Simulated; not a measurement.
Sg, configuration [Rn] 5f14 6d3 7s2 7p1 (not the ground configuration). Method: Dirac Kohn-Sham, BLYP, spin-unpolarised, spherical densities, finite nucleus; open shells fill j = l - 1/2 first; Fermi nuclear charge, rms radius 5.97 fm (estimated from 0.836 A^(1/3) + 0.57 fm); computed with a radial shooting solver on a logarithmic mesh with Libxc functionals.

Spin-orbit splittings of the eigenvalues, e(l+1/2) - e(l-1/2), with zeta = 2 splitting/(2l+1) and mean radii in bohr:

\begin{tabular}{lrrrrr}
shell & occ. & splitting (eV) & zeta (eV) & <r> j=l-1/2 & <r> j=l+1/2 \\ \hline
2p & 6 & 7972 & 5315 & 0.03523 & 0.04757 \\
3p & 6 & 1903 & 1269 & 0.1093 & 0.1313 \\
3d & 10 & 346.9 & 138.8 & 0.1122 & 0.1184 \\
4p & 6 & 529.9 & 353.2 & 0.2488 & 0.2898 \\
4d & 10 & 90.31 & 36.12 & 0.2820 & 0.2934 \\
4f & 14 & 25.91 & 7.404 & 0.2738 & 0.2791 \\
5p & 6 & 144.6 & 96.39 & 0.5179 & 0.6018 \\
5d & 10 & 21.00 & 8.401 & 0.6469 & 0.6741 \\
5f & 14 & 3.699 & 1.057 & 0.8533 & 0.8775 \\
6p & 6 & 25.09 & 16.73 & 1.182 & 1.443 \\
6d & 3 & 1.467 & 0.5868 & 2.168 & 2.374 \\
7p & 1 & 1.491 & 0.9943 & 3.903 & 5.276 \\
\end{tabular}

The calculation behind this took 0.3 s of wall time on one thread (processor not recorded).
